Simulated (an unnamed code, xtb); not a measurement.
# CH3HfNO4: where a starting geometry ends

The starting geometry of this gas-phase singlet is a given trial structure shaken by 0.3 Å.

| atom | x (Å) | y (Å) | z (Å) |
| --- | --- | --- | --- |
| C | 1.2383 | -1.6168 | 1.1472 |
| Hf | -0.6775 | -0.4784 | -0.5032 |
| N | 0.3656 | -1.3455 | 0.2720 |
| O | 2.5740 | -2.4954 | 1.8097 |
| O | -1.2530 | -0.4523 | -0.3924 |
| O | -1.7320 | 1.4242 | 1.1401 |
| O | 0.7275 | 1.4208 | -1.1829 |
| H | -2.0733 | -0.1727 | -1.1441 |
| H | -1.0003 | 1.9385 | 0.3326 |
| H | 0.3802 | 2.0447 | -2.3329 |

Q: One run relaxed it with r2SCAN-D4/def2-SVP. What is a likely outcome?

A: It ends as a structure given below by its coordinates. Distances that change by over a tenth: C1–O4 (1.73 → 1.18 Å), Hf2–N3 (1.56 → 2.07 Å), Hf2–O5 (0.59 → 1.93 Å), Hf2–O6 (2.73 → 1.93 Å), Hf2–O7 (2.46 → 1.93 Å), Hf2–H8 (1.57 → 2.88 Å), Hf2–H9 (2.58 → 2.88 Å). Contacts that open: C1–Hf2 (2.77 → 3.28 Å).

The energy falls by 557.02 eV over 19 steps:

```
step  E − E(last) (eV)
   1           557.023
   3            58.330
   5            13.515
   7             3.216
   9             1.088
  11             0.215
  13             0.027
  15             0.001
  17             0.000
  19             0.000
```

Final geometry (Å):

```xyz
10

C     1.5578   -1.7919    1.1738
Hf   -0.4436    0.3457   -0.3062
N     0.8204   -1.0042    0.6285
O     2.2753   -2.5583    1.7043
O    -1.9502   -0.6171   -1.0221
O    -1.0330    1.6382    0.9943
O     0.5271    1.2175   -1.7228
H    -2.7356   -0.9971   -1.4145
H    -1.3841    2.3270    1.5578
H     0.9154    1.7073   -2.4471
```

From the same start GFN2-xTB ends elsewhere, differing in Hf2–H8 (2.42 against 2.88 Å here), Hf2–H9 (2.42 against 2.88 Å here), Hf2–H10 (2.43 against 2.88 Å here).

From so rough a start the end depends on the optimiser's path, so another program may land elsewhere. The end wasn't checked by frequencies. Atoms past krypton carry core potentials, without spin–orbit terms. Run with the unnamed code, 87 s on 2 threads of Arm Neoverse V2, on a shared host.
